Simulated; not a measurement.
Values are calculated unless marked as measured or tabulated.
Ac IV, 86 electrons, occupied as [Rn] (the NIST ground configuration). Code: a radial shooting solver on a logarithmic mesh with Libxc functionals. Model: scalar-relativistic Kohn-Sham, PBE, spin-unpolarised, spherical densities, finite nucleus; Fermi nuclear charge, rms radius 5.6697 fm.

Unscreened Slater integrals over Kohn-Sham orbitals (hartree).

integral,value
"F0(6p,6p)",0.46800
"F2(6p,6p)",0.25754
"F0(6p,6s)",0.50775
"G1(6p,6s)",0.32064
"F0(6p,5d)",0.56851
"F2(6p,5d)",0.19211
"G1(6p,5d)",0.060281
"G3(6p,5d)",0.056617
"F0(6p,5p)",0.58182
"F2(6p,5p)",0.16249
"G0(6p,5p)",0.028079
"G2(6p,5p)",0.038682
"F0(6s,6s)",0.56563
"F0(6s,5d)",0.66470
"G2(6s,5d)",0.12012
"F0(6s,5p)",0.68546
"G1(6s,5p)",0.059279
"F0(5d,5d)",0.93691
"F2(5d,5d)",0.49699
"F4(5d,5d)",0.33754
"F0(5d,5p)",1.0128
"F2(5d,5p)",0.52775
"G1(5d,5p)",0.65545
"G3(5d,5p)",0.41271
"F0(5p,5p)",1.1159
"F2(5p,5p)",0.60315

Time and hardware: the calculation behind this took 0.2 s of wall time on one thread (processor not recorded).
